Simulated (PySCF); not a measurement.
Work out the structure from these simulated measurements.

Formula: C9H18Si.

- Dipole: 0.07 D [PBE0/pcSseg-1]
- NMR, other nuclei: isotropic shieldings of nuclei other than C and H, by class: 311 (1 Si) ppm [GIAO PBE0/pcSseg-1]
- 13C NMR: chemical shifts (computed TMS as zero) by class: 38.7 (1 C), 38.7 (1 C), 30.4 (1 C), 30.3 (1 C), 25.0 (1 C), 23.2 (1 C), 15.5 (1 C), 14.9 (1 C), 14.6 (1 C) ppm [GIAO PBE0/pcSseg-1]
- Rotational structure: rotational constants A, B, C: 2.512, 0.640, 0.617 GHz [PBE0-D3(BJ)/def2-SVP]
- 1H NMR: chemical shifts (computed TMS as zero) by class: 1.91 (1 H), 1.90 (1 H), 1.78 (1 H), 1.32 (1 H), 1.08 (3 H), 1.04 (1 H), 1.03 (1 H), 0.82 (1 H), 0.82 (1 H), 0.81 (1 H), 0.79 (1 H), 0.74 (1 H), 0.57 (1 H), 0.40 (1 H), 0.38 (1 H), 0.04 (1 H) ppm [GIAO PBE0/pcSseg-1]

Electronic properties: PySCF, gas phase, density fitting. Levels stand in brackets. The structure is a single PBE0-D3(BJ)/def2-SVP conformer in the gas phase; no vibrational or solvent corrections. NMR classes are plain means over equivalent atoms (diastereotopic ones count apart unless rotation or inversion swaps them), as if these changed places fast.

**Question.** Give a SMILES that accounts for the data.

**Answer.** Numbering: `[CH3:1][C@H:2]1[CH2:3][CH2:4][Si:5]2([CH2:6][CH2:7][CH2:8][CH2:9]2)[CH2:10]1`. Its formula, C9H18Si, gives 2 degrees of unsaturation: 2 rings and 0 π bonds in the structure found. 9 carbons fall into 9 classes; from least to most shielded: sp3 CH carbon [C2] (38.7 ppm), ring CH2 carbon [C3] (38.7 ppm), ring CH2 carbon [C7] (30.4 ppm), ring CH2 carbon [C8] (30.3 ppm), methyl carbon [C1] (25.0 ppm), ring sp3 carbon bound to silicon [C10] (23.2 ppm), ring sp3 carbon bound to silicon [C4] (15.5 ppm), ring sp3 carbon bound to silicon [C9] (14.9 ppm), ring sp3 carbon bound to silicon [C6] (14.6 ppm). Hydrogen classes from least to most shielded: 1 H on a ring CH2 carbon, C7 (1.91 ppm), 1 H on a ring CH2 carbon, C8 (1.90 ppm), 1 H on a ring CH2 carbon, C3 (1.78 ppm), 1 H on an sp3 CH carbon, C2 (1.32 ppm), 3 H on a methyl carbon, C1 (1.08 ppm, a mean of values up to 0.7 ppm apart in this geometry), 1 H on a ring CH2 carbon, C7 (1.04 ppm), 1 H on a ring CH2 carbon, C8 (1.03 ppm), 1 H on an sp3 carbon bound to silicon, C10 (0.82 ppm), 1 H on an sp3 carbon bound to silicon, C6 (0.82 ppm), 1 H on an sp3 carbon bound to silicon, C4 (0.81 ppm), 1 H on an sp3 carbon bound to silicon, C9 (0.79 ppm), 1 H on a ring CH2 carbon, C3 (0.74 ppm); 4 more classes are left out. The other shieldings belong to: 311 ppm, four-coordinate silicon [Si5]. The optimised geometry has point group C1 and is an asymmetric top. Structure: `C[C@H]1CC[Si]2(CCCC2)C1`. Computed isomers that give other values at the same levels: `C[C@H]1CCC[Si]12CCCC2` (13C chemical shifts (computed TMS as zero) by class: 40.5 (1 C), 30.9 (1 C), 30.3 (1 C), 29.0 (1 C), 23.0 (1 C), 17.5 (1 C), 15.3 (1 C), 14.7 (1 C), 10.8 (1 C) ppm); `[SiH3]C[C@]12CCC[C@H]1CCC2` (13C chemical shifts (computed TMS as zero) by class: 51.6 (1 C), 50.3 (1 C), 45.9 (2 C), 36.6 (2 C), 28.1 (2 C), 24.6 (1 C) ppm); `C1CC([C@@H]2CCC[SiH2]C2)C1` (rotational constant A: 2.409 GHz; this holds for the one conformer computed). The assignments are read from this structure; whether some other isomer fits the data as well wasn't checked. The mirror image fits equally.

Wall times with 28 atoms in the input: PBE0/pcSseg-1 NMR shielding (3 runs), 67 s to 3.6 min each; PBE0-D3(BJ)/def2-SVP geometry optimisation (2 runs), 3.1 to 11 min each. They ran on one thread of AMD EPYC or Arm Neoverse N1 (where recorded). Each time covers all that its run computed. Some hosts were shared with other jobs, which can slow a run.
